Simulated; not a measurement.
Geometry optimisation, RKS PBE-D4/def2-SVP.

Input file:

```yaml
crystal:
  periodic: [false, false, false]
  atoms:
    - { symbol: C, position_ang: [0.99754, 0.86935, 0.89008] }
    - { symbol: C, position_ang: [0.27739, 0.24289, 0.16535] }
    - { symbol: Zn, position_ang: [-0.8814, -0.78108, -0.91572] }
    - { symbol: F, position_ang: [-2.02083, -1.75289, -1.66921] }
    - { symbol: H, position_ang: [1.6273, 1.42173, 1.5295] }
basis:
  gaussian: { orbitals: def2-SVP }
hamiltonian:
  xc: pbe
  dispersion: d4
relax:
  f_tol: 0.02
  max_steps: 40
```

Command:

```bash
$ dft run input.yaml --threads 1 --pin off --max-ram 2048MiB --backend cpu --events-out ev --progress --plain --runs-dir out
```

**Question.** Where does it end, and by what steps?

**Answer.** It converged. After 3 steps the energy has fallen by 0.159 eV; F4 moved furthest, 0.12 Å.

| step | energy less start (eV) | largest force component (eV/Å) | accepted |
| --- | --- | --- | --- |
| 0 | 0.0000 | 2.371 | yes |
| 1 | -0.1307 | 0.769 | yes |
| 2 | -0.1565 | 0.121 | yes |
| 3 | -0.1585 | 0.009 | yes |

```xyz
5
Properties=species:S:1:pos:R:3
C 1.010 0.880 0.897
C 0.242 0.211 0.207
Zn -0.921 -0.803 -0.822
F -2.018 -1.759 -1.785
H 1.686 1.470 1.504
```

Whether the end is a true minimum wasn't checked by a vibrational analysis.

Time of the run: 10 s on 1 thread of Arm Neoverse V2, with other jobs on the host, peak memory 0.13 GiB.
